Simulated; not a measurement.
The gradient vanishes at this geometry of CH6OSi2 (drawn as O=C([SiH3])[SiH3]) (point group C2v).

```xyz
10

O      0.2945    -1.3203    -1.5354
C      0.1184    -0.5307    -0.6171
Si    -1.6911    -0.1980     0.0583
Si     1.6452     0.4037     0.1809
H     -2.6737    -1.0251    -0.7007
H     -1.7237    -0.5322     1.5175
H     -1.9928     1.2612    -0.0889
H      2.9047    -0.0105    -0.5031
H      1.6950     0.0732     1.6404
H      1.4235     1.8785     0.0479
```
Charge 0, spin multiplicity 1.

Task: A frequency calculation with PBE/def2-TZVP, restricted as run follows. What does it show?

Result: First-order saddle, 63i cm⁻¹. Harmonic wavenumbers (cm⁻¹): 63i, 53, 145, 266, 280, 397 (the lowest ones). The lowest imaginary mode moves mainly H6, H7, H10, H9, H5. Stepping along it and relaxing lowers the energy by 0.13 kcal/mol: the bonds are kept (that point against this one: another conformation, H–Si–C–O torsions 20/21/100/143° against 0/121/122°), and the point group is then C2 (minimum).
